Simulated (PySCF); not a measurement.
CAuClO, singlet, geometry from GFN2-xTB of the parent state (such geometries of metal compounds can be far from the true shape) (the multiplicity is a formal guess) (core potentials on Au); PySCF with HF/def2-SVP.

The PySCF input:
```python
from pyscf import gto, scf

mol = gto.M(
    atom='''
Au   -0.061355   -0.164237   -0.125663
Cl   -0.020097    2.000007   -1.036711
O     0.375340   -1.951087    2.201528
C     0.364330   -0.902782    1.656542
''',
    basis='def2-svp',
    ecp={'Au': 'def2-svp'},
    charge=0,
    spin=0,
    verbose=4,
)

mf = scf.RHF(mol)
mf.kernel()
```

Question: What does PySCF print? Leave out banner, timings and long lists.

Answer: 
```
PySCF version 2.14.0

[INPUT] verbose = 4
[INPUT] num. atoms = 4
[INPUT] num. electrons = 50
[INPUT] charge = 0
[INPUT] spin (= nelec alpha-beta = 2S) = 0
[INPUT] symmetry False subgroup None
[INPUT] Mole.unit = angstrom
[INPUT] Symbol           X                Y                Z      unit          X                Y                Z       unit  Magmom
[INPUT]  1 Au    -0.061355000000  -0.164237000000  -0.125663000000 AA   -0.115944146373  -0.310362949520  -0.237468653991 Bohr   0.0
[INPUT]  2 Cl    -0.020097000000   2.000007000000  -1.036711000000 AA   -0.037977825925   3.779465477213  -1.959099860324 Bohr   0.0
[INPUT]  3 O      0.375340000000  -1.951087000000   2.201528000000 AA    0.709289803594  -3.687020075199   4.160284975561 Bohr   0.0
[INPUT]  4 C      0.364330000000  -0.902782000000   1.656542000000 AA    0.688483918963  -1.706010730187   3.130410693839 Bohr   0.0

nuclear repulsion = 179.540928132049
number of shells = 32
number of NR pGTOs = 141
number of NR cGTOs = 78
basis = def2-svp
ecp = {'Au': 'def2-svp'}

******** <class 'pyscf.scf.hf.RHF'> ********
method = RHF
initial guess = minao
damping factor = 0
level_shift factor = 0
DIIS = <class 'pyscf.scf.diis.CDIIS'>
diis_start_cycle = 1
diis_space = 8
diis_damp = 0
SCF conv_tol = 1e-09
SCF conv_tol_grad = None
SCF max_cycles = 50
direct_scf = True
direct_scf_tol = 1e-13
Set gradient conv threshold to 3.16228e-05
Initial guess from minao.
init E= -694.770077946552
  HOMO = -0.736923959834628  LUMO = -0.492210640156363  gap/eV = 6.65899
cycle= 1 E= -706.277436825359  delta_E= -11.5  |g|= 1.45  |ddm|= 10.1
  HOMO = -0.149301545057142  LUMO = -0.0363640423092649  gap/eV = 3.07319
cycle= 2 E= -706.204076116254  delta_E= 0.0734  |g|= 1.66  |ddm|= 3.07
  HOMO = -0.370127166829709  LUMO = -0.0240379950849577  gap/eV = 9.41757
cycle= 3 E= -706.774377869455  delta_E= -0.57  |g|= 0.151  |ddm|=  1.5
  HOMO = -0.377700016681173  LUMO = -0.019607898120985  gap/eV = 9.74418
cycle= 4 E= -706.780385925618  delta_E= -0.00601  |g|= 0.0772  |ddm|=  0.2
  HOMO = -0.376321696211407  LUMO = -0.0175765744132049  gap/eV = 9.76195
cycle= 5 E= -706.781825149118  delta_E= -0.00144  |g|= 0.0248  |ddm|= 0.0718
  HOMO = -0.374448984214453  LUMO = -0.0159238909759014  gap/eV = 9.75596
cycle= 6 E= -706.782104855876  delta_E= -0.00028  |g|= 0.00982  |ddm|= 0.0377
  HOMO = -0.374904734335217  LUMO = -0.0159345098159895  gap/eV = 9.76808
cycle= 7 E= -706.782162974258  delta_E= -5.81e-05  |g|= 0.00287  |ddm|= 0.0204
  HOMO = -0.375019851594689  LUMO = -0.0160211772634157  gap/eV = 9.76885
cycle= 8 E= -706.782170174906  delta_E= -7.2e-06  |g|= 0.000992  |ddm|= 0.00801
  HOMO = -0.374891170264512  LUMO = -0.0159817130456755  gap/eV = 9.76642
cycle= 9 E= -706.782171138014  delta_E= -9.63e-07  |g|= 0.000407  |ddm|= 0.00292
  HOMO = -0.37496467416691  LUMO = -0.015986584564812  gap/eV = 9.76829
cycle= 10 E= -706.782171342158  delta_E= -2.04e-07  |g|= 0.000147  |ddm|= 0.00146
  HOMO = -0.374977792578847  LUMO = -0.0159957263341621  gap/eV = 9.76840
cycle= 11 E= -706.782171374038  delta_E= -3.19e-08  |g|= 5.86e-05  |ddm|= 0.000633
  HOMO = -0.374974188022341  LUMO = -0.0159916052961259  gap/eV = 9.76841
cycle= 12 E= -706.782171378178  delta_E= -4.14e-09  |g|= 2.75e-05  |ddm|= 0.000191
  HOMO = -0.374979255463507  LUMO = -0.0159910827525388  gap/eV = 9.76857
cycle= 13 E= -706.782171379097  delta_E= -9.19e-10  |g|= 1.18e-05  |ddm|= 9.05e-05
  HOMO = -0.374977041636119  LUMO = -0.0159910491710338  gap/eV = 9.76851
Extra cycle  E= -706.782171379195  delta_E= -9.78e-11  |g|= 7.39e-06  |ddm|= 1.91e-05
converged SCF energy = -706.782171379195
```
